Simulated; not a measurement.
The numbers below are computed, except where a source is named.
The mean radii <r> (bohr) of the occupied orbitals of an atom or ion are listed with their occupations. Level of theory: Dirac Kohn-Sham, BLYP, spin-unpolarised, spherical densities, finite nucleus; Fermi nuclear charge, rms radius of each element as measured or else 0.836 A^(1/3) + 0.57 fm (a radial shooting solver on a logarithmic mesh with Libxc functionals).

| orbital | occ. | <r> |
|---|---|---|
| 1s1/2 | 2 | 0.01388 |
| 2s1/2 | 2 | 0.05748 |
| 2p1/2 | 2 | 0.04658 |
| 2p3/2 | 4 | 0.05666 |
| 3s1/2 | 2 | 0.1494 |
| 3p1/2 | 2 | 0.1403 |
| 3p3/2 | 4 | 0.1584 |
| 3d3/2 | 4 | 0.1366 |
| 3d5/2 | 6 | 0.1420 |
| 4s1/2 | 2 | 0.3230 |
| 4p1/2 | 2 | 0.3209 |
| 4p3/2 | 4 | 0.3553 |
| 4d3/2 | 4 | 0.3504 |
| 4d5/2 | 6 | 0.3605 |
| 4f5/2 | 6 | 0.3444 |
| 4f7/2 | 8 | 0.3491 |
| 5s1/2 | 1 | 0.6226 |

Name the element and its charge. Open shells, if any, are shared by 2j + 1.

Answer. Z = 91, protactinium, charge +30: Pa30+ in [Kr] 4d10 4f14 5s1. The 1s radius gives Z: for a bare nucleus <r> = (2 gamma + 1)/(2Z) with gamma = sqrt(1 - (Z/c)^2), 0.01371 bohr for Z = 91, and screening makes it slightly larger (0.01388 here). The occupations add up to 61, and the charge is Z minus that.

Cost: the run behind this needed 0.12 s (wall time) on one thread of Arm Neoverse V2. The host was shared with other jobs.
